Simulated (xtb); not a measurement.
xtb input (GFN2-xTB):

```bash
xtb mol.xyz --gfn 2 --sp --chrg -1 --uhf 0
```
mol.xyz:
```
13

C     -0.03345899     2.09337184     1.90920502
Ge    -0.23764906     0.39893205     1.27124278
C     -2.08163402    -0.30876670     1.19635176
C      0.99419442    -0.97457943     1.98029467
I      0.33385905    -0.33890401    -1.59774361
H      0.97727311     2.47482469     2.02826114
H     -0.74693910     2.84805826     1.58880752
H     -2.45128405    -0.49509107     2.20731095
H     -2.73058507     0.41988936     0.71049116
H     -2.09920528    -1.23123279     0.61878210
H      2.01910231    -0.60825717     1.92105405
H      0.91383404    -1.88345380     1.38672182
H      0.75343570    -1.18880441     3.02410467
```

Output:

```
           -------------------------------------------------
          |                Calculation Setup                |
           -------------------------------------------------

           -------------------------------------------------
          |                 G F N 2 - x T B                 |
           -------------------------------------------------

        Reference                      10.1021/acs.jctc.8b01176
      * Hamiltonian:
        H0-scaling (s, p, d)           1.850000    2.230000    2.230000
        zeta-weighting                 0.500000
      * Dispersion:
        s8                             2.700000
        a1                             0.520000
        a2                             5.000000
        s9                             5.000000
      * Repulsion:
        kExp                           1.500000    1.000000
        rExp                           1.000000
      * Coulomb:
        alpha                          2.000000
        third order                    shell-resolved
        anisotropic                    true
        a3                             3.000000
        a5                             4.000000
        cn-shift                       1.200000
        cn-exp                         4.000000
        max-rad                        5.000000

          ...................................................
          :                      SETUP                      :
          :.................................................:
          :  # basis functions                  40          :
          :  # atomic orbitals                  38          :
          :  # shells                           20          :
          :  # electrons                        32          :
          :  max. iterations                   250          :
          :  Hamiltonian                  GFN2-xTB          :
          :  restarted?                      false          :
          :  GBSA solvation                  false          :
          :  PC potential                    false          :
          :  electronic temp.          300.0000000     K    :
          :  accuracy                    1.0000000          :
          :  -> integral cutoff          0.2500000E+02      :
          :  -> integral neglect         0.1000000E-07      :
          :  -> SCF convergence          0.1000000E-05 Eh   :
          :  -> wf. convergence          0.1000000E-03 e    :
          :  Broyden damping             0.4000000          :
          :  net charge                         -1          :
          :  unpaired electrons                  0          :
          ...................................................

 iter      E             dE          RMSdq      gap      omega  full diag
   1    -16.0809897 -0.160810E+02  0.107E+01    2.79       0.0  T
   2    -15.3399538  0.741036E+00  0.731E+00    4.85       1.0  T
   3    -15.8621916 -0.522238E+00  0.827E+00    3.06       1.0  T
   4    -16.4424515 -0.580260E+00  0.456E+00    3.19       1.0  T
   5    -16.6048728 -0.162421E+00  0.180E+00    3.25       1.0  T
   6    -16.6102791 -0.540630E-02  0.643E-01    3.40       1.0  T
   7    -16.6109159 -0.636819E-03  0.440E-01    3.40       1.0  T
   8    -16.6109618 -0.458546E-04  0.333E-01    3.39       1.0  T
   9    -16.6111444 -0.182612E-03  0.157E-01    3.38       1.0  T
  10    -16.6111565 -0.121259E-04  0.602E-02    3.39       1.0  T
  11    -16.6111588 -0.224739E-05  0.181E-02    3.39       1.5  T
  12    -16.6111594 -0.641756E-06  0.482E-03    3.39       5.8  T
  13    -16.6111595 -0.666788E-07  0.750E-04    3.39      37.0  T
  14    -16.6111595 -0.102154E-08  0.780E-04    3.39      35.6  T

   *** convergence criteria satisfied after 14 iterations ***

         #    Occupation            Energy/Eh            Energy/eV
      -------------------------------------------------------------
         1        2.0000           -0.5015449             -13.6477
       ...           ...                  ...                  ...
        10        2.0000           -0.2935804              -7.9887
        11        2.0000           -0.2552574              -6.9459
        12        2.0000           -0.2450916              -6.6693
        13        2.0000           -0.2239271              -6.0934
        14        2.0000           -0.2034579              -5.5364
        15        2.0000           -0.2031117              -5.5269
        16        2.0000           -0.1630561              -4.4370 (HOMO)
        17                         -0.0384871              -1.0473 (LUMO)
        18                          0.0884964               2.4081
        19                          0.1331047               3.6220
        20                          0.2066271               5.6226
        21                          0.2726106               7.4181
       ...                                ...                  ...
        38                          1.3334451              36.2849
      -------------------------------------------------------------
                  HL-Gap            0.1245690 Eh            3.3897 eV
             Fermi-level           -0.1007716 Eh           -2.7421 eV

 SCC (total)                   0 d,  0 h,  0 min,  0.009 sec
 SCC setup                      ...        0 min,  0.000 sec (  0.775%)
 Dispersion                     ...        0 min,  0.000 sec (  0.477%)
 classical contributions        ...        0 min,  0.000 sec (  0.171%)
 integral evaluation            ...        0 min,  0.001 sec ( 11.508%)
 iterations                     ...        0 min,  0.005 sec ( 54.774%)
 molecular gradient             ...        0 min,  0.003 sec ( 31.158%)
 printout                       ...        0 min,  0.000 sec (  1.017%)

         :::::::::::::::::::::::::::::::::::::::::::::::::::::
         ::                     SUMMARY                     ::
         :::::::::::::::::::::::::::::::::::::::::::::::::::::
         :: total energy             -16.443236993888 Eh    ::
         :: gradient norm              0.028325286239 Eh/a0 ::
         :: HOMO-LUMO gap              3.389694051379 eV    ::
         ::.................................................::
         :: SCC energy               -16.611115415128 Eh    ::
         :: -> isotropic ES            0.111636221176 Eh    ::
         :: -> anisotropic ES          0.005599898579 Eh    ::
         :: -> anisotropic XC          0.000548628811 Eh    ::
         :: -> dispersion             -0.010383662617 Eh    ::
         :: repulsion energy           0.167878421240 Eh    ::
         :: add. restraining           0.000000000000 Eh    ::
         :: total charge              -1.000000000000 e     ::
         :::::::::::::::::::::::::::::::::::::::::::::::::::::

           -------------------------------------------------
          |                Property Printout                |
           -------------------------------------------------

    * Orbital Energies and Occupations

         #    Occupation            Energy/Eh            Energy/eV
      -------------------------------------------------------------
         1        2.0000           -0.5015449             -13.6477
       ...           ...                  ...                  ...
         4        2.0000           -0.4204296             -11.4405
         5        2.0000           -0.3687264             -10.0336
         6        2.0000           -0.3394620              -9.2372
         7        2.0000           -0.3360949              -9.1456
         8        2.0000           -0.3352530              -9.1227
         9        2.0000           -0.3310196              -9.0075
        10        2.0000           -0.2935804              -7.9887
        11        2.0000           -0.2552574              -6.9459
        12        2.0000           -0.2450916              -6.6693
        13        2.0000           -0.2239271              -6.0934
        14        2.0000           -0.2034579              -5.5364
        15        2.0000           -0.2031117              -5.5269
        16        2.0000           -0.1630561              -4.4370 (HOMO)
        17                         -0.0384871              -1.0473 (LUMO)
        18                          0.0884964               2.4081
        19                          0.1331047               3.6220
        20                          0.2066271               5.6226
        21                          0.2726106               7.4181
        22                          0.2795915               7.6081
        23                          0.2870318               7.8105
        24                          0.2896663               7.8822
        25                          0.2908300               7.9139
        26                          0.3101023               8.4383
        27                          0.3187307               8.6731
       ...                                ...                  ...
        38                          1.3334451              36.2849
      -------------------------------------------------------------
                  HL-Gap            0.1245690 Eh            3.3897 eV
             Fermi-level           -0.1007716 Eh           -2.7421 eV

     #   Z          covCN         q      C6AA      α(0)
     1   6 C        2.750    -0.240    34.435     9.609
     2  32 Ge       3.332     0.167   181.530    24.844
     3   6 C        3.659    -0.128    23.280     6.924
     4   6 C        3.659    -0.128    23.280     6.924
     5  53 I        0.659    -0.583   415.622    35.200
     6   1 H        0.925    -0.033     3.689     3.003
     7   1 H        0.925    -0.033     3.689     3.003
     8   1 H        0.924    -0.020     3.438     2.900
     9   1 H        0.925    -0.005     3.137     2.770
    10   1 H        0.925     0.013     2.835     2.633
    11   1 H        0.925    -0.005     3.137     2.770
    12   1 H        0.925     0.013     2.835     2.633
    13   1 H        0.924    -0.020     3.438     2.900

 Mol. C6AA /au·bohr⁶  :       4049.259900
 Mol. C8AA /au·bohr⁸  :     208927.389047
 Mol. α(0) /au        :        106.112579

Wiberg/Mayer (AO) data.
largest (>0.10) Wiberg bond orders for each atom

 ---------------------------------------------------------------------------
     #   Z sym  total        # sym  WBO       # sym  WBO       # sym  WBO
 ---------------------------------------------------------------------------
     1   6 C    3.695 --     2 Ge   1.477     6 H    0.964     7 H    0.964
     2  32 Ge   3.729 --     1 C    1.477     3 C    0.831     4 C    0.831
                             5 I    0.478
     3   6 C    3.967 --     9 H    0.987    10 H    0.985     8 H    0.985
                             2 Ge   0.831
     4   6 C    3.967 --    11 H    0.987    12 H    0.985    13 H    0.985
                             2 Ge   0.831
     5  53 I    0.613 --     2 Ge   0.478
     6   1 H    0.999 --     1 C    0.964
     7   1 H    0.999 --     1 C    0.964
     8   1 H    1.000 --     3 C    0.985
     9   1 H    1.000 --     3 C    0.987
    10   1 H    1.000 --     3 C    0.985
    11   1 H    1.000 --     4 C    0.987
    12   1 H    1.000 --     4 C    0.985
    13   1 H    1.000 --     4 C    0.985
 ---------------------------------------------------------------------------

Topologies differ in total number of bonds
Writing topology from bond orders to xtbtopo.mol

molecular dipole:
                 x           y           z       tot (Debye)
 q only:       -0.136      -0.476       0.130
   full:       -0.490      -0.718       1.312       4.000
molecular quadrupole (traceless):
                xx          xy          yy          xz          yz          zz
 q only:        5.561       0.617       1.540       1.991      -6.152      -7.101
  q+dip:        9.733       1.561       4.439       3.839     -11.166     -14.172
   full:       10.954       1.234       3.150       3.956     -12.100     -14.105
Note: The following floating-point exceptions are signalling: IEEE_UNDERFLOW_FLAG IEEE_DENORMAL
normal termination of xtb

           -------------------------------------------------
          | TOTAL ENERGY              -16.443236993888 Eh   |
          | GRADIENT NORM               0.028325286239 Eh/α |
          | HOMO-LUMO GAP               3.389694051379 eV   |
           -------------------------------------------------

------------------------------------------------------------------------
------------------------------------------------------------------------
 total:
 SCF:
```
